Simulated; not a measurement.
All-electron atom: U4+ in [Rn] 5f2 (the NIST ground configuration). All-electron calculation, Dirac Kohn-Sham, BLYP, spin-unpolarised, spherical densities, finite nucleus; open shells fill j = l - 1/2 first; Fermi nuclear charge, rms radius 5.8571 fm. Program: a radial shooting solver on a logarithmic mesh with Libxc functionals.

Spin-orbit splittings of the eigenvalues, e(l+1/2) - e(l-1/2), with zeta = 2 splitting/(2l+1) and mean radii in bohr:

shell  occ.  splitting (eV)  zeta (eV)  <r> j=l-1/2  <r> j=l+1/2
2p        6            3828       2552      0.04576      0.05599
3p        6           881.8      587.9       0.1382       0.1566
3d       10           179.0      71.59       0.1351       0.1405
4p        6           229.9      153.3       0.3183       0.3549
4d       10           42.30      16.92       0.3516       0.3626
4f       14           11.02      3.149       0.3520       0.3574
5p        6           54.54      36.36       0.6942       0.7729
5d       10           8.131      3.252       0.8651       0.8927
5f        2          0.9704     0.2773        1.321        1.348
6p        6           9.869      6.579        1.594        1.791

Run time: the run behind this took 0.18 s of wall time on one thread (processor not recorded).
